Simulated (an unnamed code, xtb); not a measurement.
# CH7BrSi2: which of two conformers lies lower

We compare I, `[SiH3]C[SiH2]Br`, a singlet, with II, `[SiH3]C[SiH2]Br`, a singlet. Both are isolated molecules in the gas phase, relaxed with PBE0-D3(BJ)/pcseg-1.

I (Å):

```xyz
11

C     0.2538    0.9436    0.5501
Br    3.4857    0.0162    0.2874
Si   -1.3675    1.1342    1.4946
Si    1.6307    0.1733    1.5419
H    -1.1623    2.0002    2.6929
H    -2.4053    1.7545    0.6211
H    -1.8537   -0.2014    1.9506
H     0.5810    1.9329    0.1996
H     0.0758    0.3294   -0.3442
H     1.9714    1.0080    2.7255
H     1.2750   -1.2056    1.9730
```

II (Å):

| atom | x (Å) | y (Å) | z (Å) |
| --- | --- | --- | --- |
| C | -0.3198 | 0.2347 | 0.4248 |
| Br | 0.2694 | -2.6956 | -1.1202 |
| Si | 1.4929 | 0.7148 | 0.2046 |
| Si | -0.6476 | -1.5916 | 0.6053 |
| H | -0.0216 | -2.1199 | 1.8478 |
| H | 1.9616 | 0.3693 | -1.1658 |
| H | -0.7070 | 0.7226 | 1.3332 |
| H | -2.1030 | -1.9028 | 0.5941 |
| H | -0.9016 | 0.6273 | -0.4210 |
| H | 1.6492 | 2.1844 | 0.4176 |
| H | 2.3316 | -0.0049 | 1.2084 |

**Question.** Estimate E(II) − E(I) at the level CCSD(T)/def2-SVP + ΔMP2/def2-TZVPP.

**Answer.** Too close to call at this level: CCSD(T)/def2-SVP + ΔMP2/def2-TZVPP gives E(II) − E(I) = −0.02 kJ/mol.

How the difference moves with the method:

```
                             level             geometry  E(II) − E(I) (kJ/mol)  departure from the last row (kJ/mol)  job, with rough time for the two
               PBE0-D3(BJ)/pcseg-1  PBE0-D3(BJ)/pcseg-1                   +0.39                                 +0.41                optimisation, 68 s
                       HF/def2-SVP  PBE0-D3(BJ)/pcseg-1                   +1.19                                 +1.21           part of the CCSD(T) run
                      MP2/def2-SVP  PBE0-D3(BJ)/pcseg-1                   −0.66                                 −0.64           part of the CCSD(T) run
                  CCSD(T)/def2-SVP  PBE0-D3(BJ)/pcseg-1                   −0.52                                 −0.49                      single point
CCSD(T)/def2-SVP + ΔMP2/def2-TZVPP  PBE0-D3(BJ)/pcseg-1                   −0.02                                                      single point, 51 s
```

The largest departure from CCSD(T)/def2-SVP + ΔMP2/def2-TZVPP is that of HF/def2-SVP, 1.21 kJ/mol. Levels run at GFN2-xTB geometries aren't shown. The last row adds to CCSD(T) the change of the MP2 difference between the two basis sets, here +0.49 kJ/mol.

With harmonic frequencies from PBE0-D3(BJ)/pcseg-1 (ideal gas, rigid rotor, one conformer each, 298.15 K, 1 atm): on the last row, ΔE + ΔZPE = +0.24 kJ/mol. A mode under 50 cm⁻¹ makes harmonic enthalpies and free energies unreliable, so none is given.

The correlated steps freeze 20 core orbitals; the filled d shell of Br is correlated, in a basis made for valence electrons. Codes used: unnamed code; the last row on 2 threads of Arm Neoverse V1 on a shared host.
